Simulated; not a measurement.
`[CH3][Ge]([CH3])([CH3])[F]` + HBr → `[CH3][Ge]([CH3])([CH3])[Br]` + H–F  (ligand exchange at a Ge–F bond)

Computed with an electronic-structure code on PBE0-D4/def2-TZVP structures; ΔE is electronic, products minus reactants. CCSD(T)/CBS is the MP2 limit (def2-TZVPP, def2-QZVPP) plus CCSD(T) − MP2 in def2-TZVPP, frozen cores. This one scheme is used for every species. Functionals use def2-TZVPP. HSE06 is defined as in plane-wave codes. For Br, Ge outer-core shells are correlated without core-valence functions, which leaves a few kJ/mol of doubt a bond. Scalar relativity is left out up to krypton.

`[CH3][Ge]([CH3])([CH3])[F]`:

Cartesian coordinates in Å:
```
C -0.259 1.861 0.050
Ge -0.228 -0.051 -0.292
C 1.505 -0.701 -0.881
C -0.999 -1.104 1.147
F -1.301 -0.291 -1.664
H 0.092 2.405 -0.828
H 0.386 2.110 0.896
H -1.275 2.186 0.279
H 1.841 -0.139 -1.753
H 1.440 -1.757 -1.149
H 2.247 -0.589 -0.087
H -0.392 -1.021 2.051
H -1.050 -2.155 0.858
H -2.007 -0.754 1.371
```

HBr:

Cartesian coordinates in Å:
```
Br -0.527 0.135 -0.457
H 0.527 -0.135 0.457
```

`[CH3][Ge]([CH3])([CH3])[Br]`:

```xyz
14

C    -0.925    1.569    0.453
Ge    0.249    0.166   -0.211
C     1.245   -0.709    1.213
C    -0.680   -1.101   -1.360
Br    1.837    1.229   -1.561
H    -0.352    2.296    1.030
H    -1.696    1.137    1.095
H    -1.406    2.082   -0.380
H     1.809    0.028    1.785
H     1.941   -1.435    0.793
H     0.556   -1.227    1.884
H    -1.439   -1.636   -0.786
H     0.026   -1.823   -1.771
H    -1.165   -0.576   -2.184
```

H–F:

Cartesian coordinates in Å:
```
F 0.131 -0.396 -0.195
H -0.131 0.396 0.195
```

Task: Is it downhill or uphill in electronic energy at CCSD(T)/CBS, and by how much? (Best estimate.)

Result: the program gave: Downhill: ΔE = -27.4 kJ/mol.

Task: What do these levels give: r2SCAN-D4, PBE0-D4, BHLYP-D4, ωB97M-V, PBE0, HSE06, CAM-B3LYP, RPA@PBE/def2-TZVPP, HF/def2-SVP, MP2/def2-SVP, CCSD(T)/def2-SVP, CCSD/CBS(def2)? (Best estimate.)

Result: The calculation gave: r2SCAN-D4 -18.4, PBE0-D4 -28.7, BHLYP-D4 -23.1, ωB97M-V -20.2, PBE0 -23.5, HSE06 -24.2, CAM-B3LYP -6.5, RPA@PBE/def2-TZVPP -17.8, HF/def2-SVP -3.4, MP2/def2-SVP -11.2, CCSD(T)/def2-SVP -3.7, CCSD/CBS(def2) -25.6 kJ/mol.

Largest T1 diagnostic among the species: 0.010.

At CCSD(T), def2-SVP lies +23.7 kJ/mol from the extrapolated value and def2-TZVPP +4.1 kJ/mol. The D4 term adds −9.3 kJ/mol with B3LYP and −5.2 kJ/mol with PBE0; it sums over pairs of atoms, weighted by their polarisabilities, and B3LYP, whose exchange is more repulsive, gets the larger term.

B3LYP here is the variant with VWN-RPA as its local correlation; programs differ in this.

Wall times of runs on species here (2 to 14 atoms): BHLYP-D4/def2-TZVPP single point (4 runs), 0.2 to 4 s each on 2 to 4 threads, plus one NVIDIA H100 GPU for one of the runs; CCSD(T)/def2-SVP single point (4 runs), 0.15 to 18 s each on 2 to 4 threads, plus one NVIDIA H100 GPU for one of the runs; CCSD(T)/def2-TZVPP single point (4 runs), 0.25 s to 15 min each on 2 to 4 threads, plus one NVIDIA H100 GPU for one of the runs; PBE0-D4/def2-TZVP vibrational analysis (4 runs), 1.2 s to 3.9 min each on 2 to 4 threads, plus one NVIDIA H100 GPU for one of the runs. They ran on AMD EPYC 7R13 or Arm Neoverse V2 (where recorded). Some hosts and some GPUs were shared, and the program was a development build.
